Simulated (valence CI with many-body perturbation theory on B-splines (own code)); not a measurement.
The numbers below are computed, except where a source is named.
## Sensitivity of CI+MBPT for I⁴⁺

Method: valence CI with perturbative core correlation (CI+MBPT): three valence electrons over a frozen Dirac-Fock core [Kr] 4d10, radial functions for each j: 6 s, 6 p, 5 d, 3 f, 1 g, with the one-electron correlation potential Σ1, the two-electron term Σ2, the three-electron term Σ3, Breit, model QED; selected CI, second order for the rest, scaled by the run's own slope (own B-spline code, finite nucleus).

No measured levels were compared; by estimate levels hold to about 250 cm⁻¹ or 0.2 % of their energy and the worst to 1 %, as in measured heavy ions of charge 2 to 7; those with d or f electrons hold less well.

The reference run has the lowest level 5s2.5p 2P°_1/2 and an ionisation energy of 51.4411 eV. Its largest variational space holds 3872 state functions.

Names give the largest LS component (configuration and term), which can be under half, so a name can repeat, a term be missing and a line seem to break the LS rules; names also repeat where a configuration has a term twice.

Changed runs:
A. Breit term on → off
B. correlating orbitals by l 3 3 3 2 1 → 4 4 0 0 0
C. scale of Σ1 1 → 0.9
D. factor on the speed of light 1 → 1.1 (bad on purpose)

Excitation energies of the reference run in cm⁻¹, and shifts in cm⁻¹:

| Level | Reference | A | B | C | D |
| --- | --- | --- | --- | --- | --- |
| 5s2.5p 2P°_3/2 | 12218 | +166 | -54 | -74 | -2301 |
| 5s.5p2 4P_1/2 | 80587 | -56 | -917 | -256 | -2188 |
| 5s.5p2 4P_3/2 | 86465 | +42 | -993 | -297 | -3513 |
| 5s.5p2 4P_5/2 | 92155 | +102 | -886 | -323 | -4339 |
| 5s.5p2 2D_3/2 | 108660 | +99 | +250 | -353 | -3787 |
| 5s.5p2 2D_5/2 | 111683 | +176 | +145 | -381 | -4734 |
| 5s.5p2 2P_1/2 | 126091 | +7.8 | +1011 | -332 | -2835 |
| 5s.5p2 2S_1/2 | 138614 | +183 | +1053 | -409 | -5207 |
| 5s.5p2 2P_3/2 | 139944 | +173 | +912 | -407 | -4962 |
| 5s2.5d 2D_3/2 | 154613 | +289 | +228 | -546 | -2650 |
| 5s2.5d 2D_5/2 | 156048 | +324 | +212 | -559 | -2843 |
| 5s2.6s 2S_1/2 | 177350 | +263 | -757 | -749 | -1148 |
| Ionisation energy (eV) | 51.4411 | +0.0412 | -0.1268 | -0.1261 | -0.2562 |

Time and hardware: 5 timed runs behind this took 44 to 55 s of wall time each (median 55 s), on one thread of Arm Neoverse V1. The hosts were shared with other jobs, which can slow a run.
